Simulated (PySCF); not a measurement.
## GaSiH6NO2

The system: GaSiH6NO2, a small molecule; neutral, singlet. The structure, one conformer, was relaxed in the gas phase by PBE0-D3(BJ)/def2-SVP. No frequency run checks that it is a minimum.

SMILES: [OH][Ga]([OH])[NH][SiH3]

Coordinates in Å:
```
O1     -2.254   -1.848    0.171
Ga2    -0.664   -1.089   -0.042
O3      0.703   -2.116   -0.528
N4     -0.531    0.704    0.252
Si5     0.884    1.694    0.108
H6     -2.248   -2.794   -0.005
H7      1.532   -1.637   -0.634
H8     -1.400    1.150    0.532
H9      1.983    0.786   -0.349
H10     1.300    2.325    1.400
H11     0.728    2.795   -0.895
```

Shieldings: GIAO PBE0/pcSseg-2. Shifts are against computed references at the same level: H TMS (σ 31.24 ppm), Si TMS (σ 341.3 ppm). Core levels by delta-SCF with SCAN, pcX-2 on the ionised atom and pcseg-1 elsewhere, spin-free X2C (2p3/2 is the spin-free 2p value less a third of a first-order spin-orbit splitting); from the vacuum level, for chosen atoms.

Question: Give the NMR and core-level values of the distinct atoms.

Answer: 
```tsv
atoms	bonded to	σ (ppm)	δ (ppm)	core level (eV)
O1	1 Ga + 1 H	303.7	-	1s 538.01
Ga2	1 N + 2 O	1425.6	-	-
O3	1 Ga + 1 H	298.0	-	1s 537.98
N4	1 Ga + 1 Si + 1 H	249.1	-	1s 404.32
Si5	1 N + 3 H	393.5	-52.2	2p3/2 107.19
H6	1 O	30.10	1.15	-
H7	1 O	29.52	1.72	-
H8	1 N	30.87	0.38	-
H9 H10 H11	1 Si	26.40	4.84	-
```

Values are those of this one static structure, with the three H of a rotating XH3 group averaged; atoms that internal rotation interchanges would show their mean in an NMR spectrum.

Question: By CAM-B3LYP/def2-SVPD (TDDFT singlets, Tamm-Dancoff triplets, ionisation by delta-SCF), where does absorption start, and what does vertical ionisation take?

Answer: The lowest singlet lies at 5.71 eV (f 0.006), the strongest of the first 6 at 7.55 eV (f 0.116), the lowest triplet at 5.36 eV; vertical ionisation takes 9.94 eV.

Shieldings and excitations lack spin-orbit coupling, which matters at and next to atoms heavier than Zn.

Run times: 3 timed runs behind this (inputs of 11 atoms) needed 45 s to 2 min of wall time each, on one thread of Arm Neoverse N1. Of these: PBE0/pcSseg-2 NMR shielding, 87 s; TDDFT CAM-B3LYP/def2-SVPD, 2 min. Each time covers all that its run computed. The hosts were shared with other jobs, which can slow a run.
